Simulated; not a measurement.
Reactions of `CC[Te]C`.

Program: an electronic-structure code. Geometries: PBE0-D4/def2-TZVP. ΔE: electronic, gas phase. CBS: MP2 limit from def2 TZ/QZ plus the TZ coupled-cluster correction, frozen cores. This one scheme is used for every species. DFT in def2-TZVPP. Elements past krypton have def2 core potentials. For Hf, Se, Te outer-core shells are correlated without core-valence functions, which leaves a few kJ/mol of doubt a bond. Scalar relativity is left out up to krypton. One conformer a species, not always the lowest.

```json
{"reaction": "`CC[Te]C` + `BC` → `CB[Te]C` + `CC`", "CCSD(T)/CBS(def2) (eV)": "-1.21"}
{"reaction": "`CC[Te]C` + `O[SiH3]` → `CO[SiH3]` + `CC[TeH]`", "CCSD(T)/CBS(def2) (eV)": "0.70"}
{"reaction": "`CC[Te]C` + `[SiH3][Al]1[CH2][SiH2]1` → `C[SiH2][Al]1[CH2][SiH2]1` + `C[Te]C`", "CCSD(T)/CBS(def2) (eV)": "-0.40"}
{"reaction": "`CC[Te]C` + `[BH2][AlH][CH3]` → `[BH2][Al]([CH3])[CH3]` + `CC[TeH]`", "CCSD(T)/CBS(def2) (eV)": "?"}
{"reaction": "`CC[Te]C` + `[SiH3][SiH3]` → `C[Te][SiH2][SiH3]` + `CC`", "CCSD(T)/CBS(def2) (eV)": "-1.00"}
{"reaction": "`CC[Te]C` + `O[SiH3]` → `C[Te][SiH2]O` + `CC`", "CCSD(T)/CBS(def2) (eV)": "-0.95"}
{"reaction": "`CC[Te]C` + `[Cl][Hf]([Cl])([Cl])[SeH]` → `C[Se][Hf]([Cl])([Cl])[Cl]` + `C[Te]C`", "CCSD(T)/CBS(def2) (eV)": "0.04"}
{"reaction": "`CC[Te]C` + CH₄ → `C[Te]C` + `CC`", "CCSD(T)/CBS(def2) (eV)": "?"}
```

(1) Fill in the missing values. (Best estimate.)

Largest T1 diagnostic: 0.014, for `[SiH3][Al]1[CH2][SiH2]1`.

Results:

(1) The program gave: `CC[Te]C` + `[BH2][AlH][CH3]` → `[BH2][Al]([CH3])[CH3]` + `CC[TeH]`: -0.32 eV; `CC[Te]C` + CH₄ → `C[Te]C` + `CC`: +0.08 eV.

Wall times of runs on species here (5 to 14 atoms): PBE0-D4/def2-TZVPP single point (18 runs), 0.25 to 67 s each on 2 to 4 threads; CCSD(T)/def2-TZVPP single point (18 runs), 0.55 s to 15 min each on 2 to 4 threads, plus one NVIDIA H100 GPU for one of the runs. They ran on various Arm Neoverse processors (where recorded). Some hosts and some GPUs were shared, so the times are rough. The program was a development build.
